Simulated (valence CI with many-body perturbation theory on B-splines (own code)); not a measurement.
The numbers below are computed, except where a source is named.
**Th58+: magnetic and hyperfine properties of the levels**

Method: configuration interaction combined with many-body perturbation theory (CI+MBPT): four valence electrons over a frozen Dirac-Fock core [Ar] 3d10, a basis of 11 s, 11 p, 9 d, 7 f, 5 g, 2 h, 1 i functions for each j, with the one-electron correlation potential Σ1 (screened to all orders), the two-electron term Σ2, the three-electron term Σ3, Breit, model QED; selected single and double excitations, second order for the rest (own B-spline code, finite nucleus).

The last digits are not significant, and no measured levels were compared; by estimate large intervals hold to a few tenths of a per cent, small ones and those within an open d or f shell to about a per cent.

A/g_I is the dipole constant over the nuclear g factor μ/I (μ in nuclear magnetons, uniformly magnetised nucleus), B/Q the quadrupole constant per barn. Both hold the static response of the core; the bare values leave it out. Large factors of s and p1/2 electrons are usually good to 5 to 10 %; those of open d and f shells near neutrality can be off by tens of per cent, and small factors of p3/2, d and f electrons come from cancelling terms and can be off by a factor of two or in sign, in half-filled shells by more. B is blank for J = 1/2, where it vanishes, and for nearly pure S terms. Energies count from the lowest level. Levels with J = 0 are left out.

Levels are named by their leading jj configuration (3d3/2^4 stands for four electrons in 3d with j = 3/2), which in mixed levels can hold well under half, so a name can repeat and another be missing. Letters in brackets count levels of one name in rising energy.

```tsv
Level	E (× 10³ cm⁻¹)	g	A/g_I (MHz)	A/g_I bare	B/Q (MHz/b)	B/Q bare
(4s^2 4p1/2 4p3/2) J=1	2181.1	1.494	-250000	-245000	137000	134000
(4s^2 4p1/2 4p3/2) J=2	2226.2	1.165	506000	492000	257000	250000
(4s 4p1/2^2 4p3/2) J=2	3315.4	1.523	1250000	1220000	261000	254000
(4s 4p1/2^2 4p3/2) J=1	3470.0	1.103	-976000	-950000	157000	153000
(4s^2 4p1/2 4d3/2) J=2	3879.5	0.755	460000	449000	56400	55900
(4s^2 4p1/2 4d3/2) J=1	4083.5	0.844	-363000	-351000	26600	26400
(4s^2 4p1/2 4d5/2) J=2	4442.2	1.288	-219000	-212000	35800	35400
(4s^2 4p3/2^2) J=2	4442.5	1.319	130000	125000	16700	16300
(4s^2 4p1/2 4d5/2) J=3	4452.6	1.108	297000	290000	38800	38500
(4s 4p1/2^2 4d3/2) J=1	5026.9	0.454	-1080000	-1050000	24600	24400
(4s 4p1/2^2 4d3/2) J=2	5069.0	1.126	1190000	1160000	46900	46500
(4s 4p1/2 4p3/2^2) J=2 [a]	5450.8	1.550	796000	774000	54400	53000
(4s 4p1/2 4p3/2^2) J=3	5547.7	1.320	1120000	1090000	7840	7740
(4s 4p1/2^2 4d5/2) J=3	5561.1	1.342	788000	768000	41400	41000
(4s 4p1/2^2 4d5/2) J=2	5647.1	1.032	-720000	-698000	30000	29800
(4s 4p1/2 4p3/2^2) J=1 [a]	5691.5	1.298	1290000	1250000	-194000	-189000
(4s 4p1/2 4p3/2^2) J=2 [b]	5706.2	1.084	-7680	-7960	-26400	-25800
(4s 4p1/2 4p3/2^2) J=1 [b]	5721.8	1.344	444000	431000	144000	141000
(4s^2 4p3/2 4d3/2) J=2	6233.7	1.051	68300	66800	-9690	-9420
(4s^2 4p3/2 4d3/2) J=3	6251.5	1.084	107000	104000	303000	296000
(4s^2 4p3/2 4d3/2) J=1	6254.3	1.102	114000	111000	-128000	-125000
(4s^2 4p1/2 4f5/2) J=3	6274.1	0.818	278000	272000	16500	14900
(4s^2 4p1/2 4f5/2) J=2	6339.9	0.876	-263000	-254000	6330	5250
(4s^2 4p1/2 4f7/2) J=3	6453.8	1.196	-182000	-176000	7050	5090
(4s^2 4p1/2 4f7/2) J=4	6456.4	1.079	214000	209000	5770	3610
(4s^2 4p3/2 4d5/2) J=4	6582.8	1.243	64200	62800	330000	322000
(4s^2 4p3/2 4d5/2) J=2	6639.5	1.232	49300	49000	-180000	-175000
(4s^2 4p3/2 4d5/2) J=3	6768.4	1.205	69600	68200	-8980	-8210
(4s^2 4p3/2 4d5/2) J=1	6803.9	1.070	-31900	-28100	42800	41900
(4p1/2^2 4p3/2^2) J=2	6832.0	1.304	150000	145000	22700	22200
(4s 4p1/2 4p3/2 4d3/2) J=1 [a]	7112.5	1.130	465000	453000	-128000	-125000
(4s 4p1/2 4p3/2 4d3/2) J=2 [a]	7118.1	1.081	375000	365000	-52400	-51100
(4s 4p1/2 4p3/2 4d3/2) J=3 [a]	7148.5	1.131	697000	678000	85800	83900
(4s 4p1/2 4p3/2 4d3/2) J=4	7238.1	1.160	849000	827000	259000	254000
```

**Question.** Take the isotope of mass number 229, with I = 5/2, μ = 0.46 μN and Q = 3.11 b. What is the hyperfine structure of (4s 4p1/2^2 4p3/2) J=2?

**Answer.** From the table A = 231000 MHz, B = 811000 MHz. Shifts from the centre of gravity in MHz: F = 1/2: -1050000, F = 3/2: -1070000, F = 5/2: -896000, F = 7/2: -229000, F = 9/2: 1360000.

Run time: the calculation behind this took 3.4 min on one thread of Arm Neoverse V1. The host was shared, so the time is rough.
